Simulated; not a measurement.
`CO[SiH](C)[SiH3]` + `C=N` → `C=N[SiH](C)[SiH3]` + CH₃OH  (ligand exchange at the Si–O bond)

Calculated with an electronic-structure code (gas phase, PBE0-D4/def2-TZVP geometries, no zero-point term in ΔE). CBS: MP2 limit from def2 TZ/QZ plus the TZ coupled-cluster correction, frozen cores. This one scheme is used for every species. Functionals use def2-TZVPP. B3LYP here is the variant with VWN-RPA as its local correlation; programs differ in this. One conformer a species, not always the lowest.

| level | ΔE (kcal/mol) | difference from CCSD(T)/CBS |
| --- | --- | --- |
| PBE-D4 | 11.0 | -1.9 |
| PBE0-D4 | 11.5 | -1.4 |
| B3LYP-D4 | 12.5 | -0.4 |
| B2PLYP | 13.0 | 0.1 |
| PBE | 11.2 | -1.7 |
| HF/def2-TZVPP | 14.6 | 1.7 |
| MP2/def2-TZVPP | 12.5 | -0.4 |
| SCS-MP2/def2-TZVPP | 13.2 | 0.3 |
| CCSD/def2-TZVPP | 13.6 | 0.7 |
| CCSD(T)/def2-TZVPP | 13.2 | 0.3 |
| HF/def2-QZVPP | 14.6 | 1.7 |
| MP2/def2-QZVPP | 12.3 | -0.6 |
| SCS-MP2/def2-QZVPP | 13.0 | 0.1 |
| HF/CBS(def2) | 14.6 | 1.7 |
| MP2/CBS(def2) | 12.2 | -0.7 |
| CCSD/CBS(def2) | 13.2 | 0.3 |
| CCSD(T)/CBS | 12.9 | 0 |

Largest T1 diagnostic among the species: 0.013.

In def2-TZVPP, CCSD(T) changes the Hartree–Fock value by −1.3 kcal/mol (the triples alone add −0.4 kcal/mol) and MP2 changes it by −2.0 kcal/mol.

CCSD(T)/CBS has its own doubt, a few kJ/mol and more with outer-core shells, so smaller differences from it don't rank the levels.

Wall-clock times of runs on species here (5 to 15 atoms): PBE-D4/def2-TZVPP single point (4 runs), 1.2 to 5.5 s each on 2 to 4 threads, plus one NVIDIA H100 GPU for one of the runs; CCSD(T)/def2-QZVPP single point (2 runs), 21 to 87 s each on 2 threads. They ran on AMD EPYC 7R13 or Arm Neoverse N1 (where recorded). Some hosts and some GPUs were shared, and the program was a development build.
